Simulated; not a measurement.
Values are calculated unless marked as measured or tabulated.
Species: Cm+. Configuration: [Rn] 5f7 7s1 7p1 (not the ground configuration). Code: a radial shooting solver on a logarithmic mesh with Libxc functionals. Model: Dirac Kohn-Sham, PBE, spin-unpolarised, spherical densities, point nucleus; open shells fill j = l - 1/2 first. Some entries of the table are withheld. Estimate them.

orbital  occ.  eigenvalue (eV)  <r> (bohr)
1s1/2       2        -128650.8     0.01278
2s1/2       2        -24430.09     0.05281
2p1/2       2        -23578.78     0.04253
2p3/2       4        -18834.15     0.05334
3s1/2       2        -6258.909      0.1378
3p1/2       2        -5873.906      0.1292
3p3/2       4        -4768.285      0.1486
3d3/2       4        -4173.100      0.1278
3d5/2       6        -3954.656      0.1334
4s1/2       2              (1)      0.2984
4p1/2       2        -1467.542      0.2961
4p3/2       4        -1173.102      0.3337
4d3/2       4        -898.5993      0.3287
4d5/2       6        -845.3262      0.3397
4f5/2       6        -483.9173         (2)
4f7/2       8        -469.5350         (3)
5s1/2       2        -380.4918      0.6137
5p1/2       2        -310.3919      0.6353
5p3/2       4        -237.1502      0.7151
5d3/2       4              (4)      0.7902
5d5/2       6              (5)      0.8179
6s1/2       2         -64.3624       1.346
6p1/2       2         -43.6400       1.497
6p3/2       4         -31.6633       1.741
5f5/2       6              (6)       1.206
5f7/2       1              (7)       1.243
7s1/2       1         -11.0813       3.456
7p1/2       1          -7.2920       4.199
7p3/2       0          -6.0530       4.789

Answer. 
(1) 4s1/2 eigenvalue (eV): -1642.803
(2) 4f5/2 <r> (bohr): 0.3250
(3) 4f7/2 <r> (bohr): 0.3304
(4) 5d3/2 eigenvalue (eV): -135.2178
(5) 5d5/2 eigenvalue (eV): -124.3026
(6) 5f5/2 eigenvalue (eV): -15.8718
(7) 5f7/2 eigenvalue (eV): -14.4772

Cost: the run behind this took 0.34 s (wall time) on one thread (processor not recorded).
